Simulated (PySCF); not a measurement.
HSe (SMILES [SeH]), doublet, geometry from GFN2-xTB.

The PySCF input:
```python
from pyscf import gto, scf, dft

mol = gto.Mole()
mol.atom = '''
    Se   -0.000000   -0.000000   -0.041301
    H     0.000000    0.000000    1.404244
'''
mol.basis = 'cc-pvdz'
mol.charge = 0
mol.spin = 1
mol.verbose = 4
mol.build()

mf = dft.UKS(mol)
mf.xc = 'b3lyp'
mf.kernel()
mf.analyze()
```

Task: What does this run give for the number of basis functions, nuclear repulsion energy, dipole moment, total energy, HOMO energy, <S^2>?

Result: 
```yaml
number_of_basis_functions: 32
nuclear_repulsion_energy: 12.4465 Eh
dipole_moment: 0.67 D
total_energy: -2402.1225 Eh
HOMO energy: -6.53 eV
"<S^2>": 0.752
```

These values belong to the state on which the SCF converged, which isn't shown to be the lowest.
